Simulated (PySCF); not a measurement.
Working out the ionisation energy of At²⁺

At²⁺ [Xe] 4f14 5d10 6s2 6p3 (4S) → At³⁺ [Xe] 4f14 5d10 6s2 6p2 (3P). Calculation: PySCF 2.14, in aug-cc-pVDZ-PP with ECP60MDF (5s4p3d, 32 functions); scalar relativity through the core potential. Frozen: 5s2 5p6 5d10. Energies in hartree (1 hartree = 27.21139 eV):

| part | At²⁺ (lower) | At³⁺ (upper) |
| --- | --- | --- |
| UHF | -260.412894 | -259.376333 |
| MP2 opposite-spin | -0.026832 | -0.023702 |
| MP2 same-spin | -0.010368 | -0.004878 |

**Question.** What does Hartree-Fock give?

**Answer.** (-259.376333) − (-260.412894) = 1.036561 hartree = 28.206 eV.

**Question.** What do MP2 and SCS-MP2 (6/5 opposite-spin, 1/3 same-spin) give?

**Answer.** The opposite-spin parts differ by 0.085 eV and the same-spin parts by 0.149 eV. MP2: 28.206 + (0.085) + (0.149) = 28.440 eV. SCS-MP2: 28.206 + 1.2 × (0.085) + (0.149)/3 = 28.358 eV.

Reference: 26.58 ± 0.05 eV (semi-empirical (NIST evaluation); NIST Atomic Spectra Database, ionization energies), between the lowest levels; spin-orbit coupling is absent from the calculation.

A double-zeta basis recovers only part of the correlation energy.

What remains against the reference includes basis incompleteness, the frozen core and correlation beyond second order.
